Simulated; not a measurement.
Z-matrix (Å, degrees):
```
B
H 1 1.2052
B 1 1.7416 2 125.43
H 3 1.2052 1 125.44 2 0.00
B 1 1.7774 2 117.40 3 -144.76
H 5 1.2064 1 123.10 2 0.95
H 5 1.4002 6 105.42 1 176.36
B 7 1.2951 5 86.55 6 111.23
H 8 1.2050 7 112.27 5 -118.36
H 8 1.2951 9 112.27 7 102.71
B 10 1.4001 8 86.55 9 118.36
H 11 1.2064 10 105.42 8 -111.23
B 8 1.7364 9 120.69 7 -128.65
H 13 1.2065 8 117.76 9 0.00
B 3 1.7774 4 117.40 11 70.48
H 15 1.2064 3 123.10 4 0.95
H 15 1.4002 16 105.42 3 176.36
B 17 1.2951 15 86.55 16 111.23
H 18 1.2050 17 112.27 15 -118.36
H 18 1.2951 19 112.27 17 102.71
B 20 1.4001 18 86.55 19 118.36
H 21 1.2064 20 105.42 18 -111.23
B 18 1.7364 19 120.69 17 -128.65
H 23 1.2065 18 117.76 19 0.00
```
Charge -1, spin multiplicity 2.

Method: frozen-core CCSD(T)/def2-SVP // B3LYP-D3(BJ)/def2-SVP run with an electronic-structure code.

| Item | Result |
|---|---|
| HF energy | -254.77330 Ha |
| MP2 correlation energy | -1.06674 Ha |

Task: Estimate the CCSD correlation energy, the (T) correction, the total energy and the T1 diagnostic.

Result: 
| Item | Value |
|---|---|
| CCSD correlation energy | -1.14137 Ha |
| (T) correction | -0.05596 Ha |
| CCSD(T) total energy | -255.97063 Ha |
| T1 diagnostic | 0.012 |
